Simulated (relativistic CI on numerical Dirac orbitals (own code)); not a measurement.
**Inner-shell lines of V I**

Computed by Dirac-Coulomb-Breit CI, separate exchange-only KLI orbitals for each configuration, model QED (radiative potential, 1s self-energy scaled to tabulated hydrogen-like ionisation energies), unscaled Slater integrals (own radial code, finite nucleus).

Configurations in the expansion (outside the closed core 1s2 2p6 3s2 3p6): 2s²3d³4s², 2s3d³4s²4p, 2s3d³4s²5p, 2s²3d³4s4p. Levels of other configurations are missing.

The table holds the strongest lines. The upper levels have an inner-shell vacancy. Auger decay, open to those above the ionisation limit, is not computed, and radiative decays to configurations outside the model are missing too. Absolute energies can be off by a few tenths of a per cent, and with unscaled integrals term splittings come out 10 to 25 % too wide, so close lines can change order. LS names give the leading component, which can be well under half, for lower levels too. Brackets number the levels in order of energy.

| λ (Å) | Upper | Lower | A (s⁻¹) | gA (s⁻¹) |
| --- | --- | --- | --- | --- |
| 19.5493 | 2s3d³4s²4p ⁴D°5/2 [252] | 2s²3d³4s² ⁴F7/2 [3] | 5.72e+10 | 3.43e+11 |
| 19.5488 | 2s3d³4s²4p ⁴D°7/2 [253] | 2s²3d³4s² ⁴F9/2 [4] | 6.38e+10 | 5.10e+11 |
| 19.5433 | 2s3d³4s²4p ⁴G°5/2 [254] | 2s²3d³4s² ⁴F3/2 [1] | 7.50e+10 | 4.50e+11 |
| 19.5432 | 2s3d³4s²4p ⁴G°7/2 [255] | 2s²3d³4s² ⁴F5/2 [2] | 7.61e+10 | 6.09e+11 |
| 19.5431 | 2s3d³4s²4p ⁴G°9/2 [256] | 2s²3d³4s² ⁴F7/2 [3] | 7.97e+10 | 7.97e+11 |
| 19.543 | 2s3d³4s²4p ⁴G°11/2 [257] | 2s²3d³4s² ⁴F9/2 [4] | 8.35e+10 | 1.00e+12 |
| 19.5382 | 2s3d³4s²4p ⁴F°5/2 [259] | 2s²3d³4s² ⁴F5/2 [2] | 5.62e+10 | 3.37e+11 |
| 19.5381 | 2s3d³4s²4p ⁴F°7/2 [260] | 2s²3d³4s² ⁴F7/2 [3] | 6.33e+10 | 5.06e+11 |
| 19.5379 | 2s3d³4s²4p ⁴F°9/2 [261] | 2s²3d³4s² ⁴F9/2 [4] | 7.77e+10 | 7.77e+11 |
| 19.4627 | 2s3d³4s²4p ⁴G°7/2 [287] | 2s²3d³4s² ⁴F5/2 [2] | 3.37e+10 | 2.70e+11 |
| 19.4623 | 2s3d³4s²4p ⁴G°9/2 [290] | 2s²3d³4s² ⁴F7/2 [3] | 3.96e+10 | 3.96e+11 |
| 19.4619 | 2s3d³4s²4p ⁴G°11/2 [295] | 2s²3d³4s² ⁴F9/2 [4] | 4.58e+10 | 5.50e+11 |
| 19.4573 | 2s3d³4s²4p ⁴D°7/2 [306] | 2s²3d³4s² ⁴F9/2 [4] | 3.83e+10 | 3.06e+11 |
| 19.4562 | 2s3d³4s²4p ⁴F°7/2 [308] | 2s²3d³4s² ⁴F7/2 [3] | 4.34e+10 | 3.47e+11 |
| 19.4558 | 2s3d³4s²4p ⁴F°9/2 [309] | 2s²3d³4s² ⁴F9/2 [4] | 5.22e+10 | 5.22e+11 |

The run behind this took 0.69 s (wall time) on one thread (processor not recorded).
